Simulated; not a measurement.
CsI, charge -1, doublet, at the geometry of the source list (a state made from the parent by changing its charge; the spin is typed, not shown lowest) (core potentials on Cs, I) (a gas-phase anion, which may not be bound at this level).

The program was given this input:
Input:
```yaml
crystal:
  periodic: [false, false, false]
  atoms:
    - {symbol: Cs, position_ang: [-1.12140000, -0.79660000, -0.95550000]}
    - {symbol: I, position_ang: [1.12140000, 0.79660000, 0.95550000]}
basis:
  gaussian:
    orbitals: def2-SVP
hamiltonian:
  xc: pbe
total_charge: -1
magnetization: {spin_polarized: true, initial_magnetization: 1}
```

What does this run give for the <S^2>, number of basis functions, total energy?


The <S^2> comes out as 0.750. The number of basis functions comes out as 50 and the total energy is -317.9517 Eh.

A gas-phase anion may not be bound at this level; its values then depend on the basis.
